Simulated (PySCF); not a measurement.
The aim was a calculation of C5H11O2, charge +1, singlet, at a GFN2-xTB geometry with PySCF with WB97X/STO-3G.

Here is a job for PySCF.
```python
from pyscf import gto, scf, dft

mol = gto.Mole()
mol.atom = '''
    C    -1.111225   -0.172881   -1.333807
    C    -0.570103   -0.169962    0.119856
    C    -1.336952    0.852393    0.959214
    C    -0.664673   -1.575676    0.713836
    C     0.853973    0.243091   -0.065745
    O     1.125764    1.489891   -0.060544
    O     1.722929   -0.666886   -0.278505
    H    -0.581376   -0.889988   -1.955304
    H    -2.156520   -0.466599   -1.291276
    H    -1.053483    0.815118   -1.782988
    H    -2.377516    0.549986    1.022781
    H    -1.295530    1.843415    0.517408
    H    -0.937036    0.901526    1.968195
    H    -0.244187   -1.600832    1.715310
    H    -1.709248   -1.863595    0.778867
    H    -0.146921   -2.305008    0.098174
    H     2.038603    1.784753   -0.248312
    H     2.647558   -0.414606   -0.470577
'''
mol.basis = 'sto-3g'
mol.spin = 0
mol.verbose = 4
mol.build()

mf = dft.RKS(mol)
mf.xc = 'wb97x'
mf.kernel()
mf.analyze()
```

The log (banner, timings and long lists left out):

```
Traceback (most recent call last):
  File "input.py", line 27, in <module>
  File "site-packages/pyscf/gto/mole.py", line 2604, in build
  File "site-packages/pyscf/gto/mole.py", line 2392, in nelec
RuntimeError: Electron number 57 and spin 0 are not consistent
Note mol.spin = 2S = Nalpha - Nbeta, not 2S+1
```

### Question
Find the mistake and give the fix.

### Answer
The charge was left out. The program stops before any SCF cycle: `RuntimeError: Electron number 57 and spin 0 are not consistent`. Mend: charge=1.
```diff
 mol.basis = 'sto-3g'
+mol.charge = 1
 mol.spin = 0
```
The mended run converges to -342.90725 Eh.
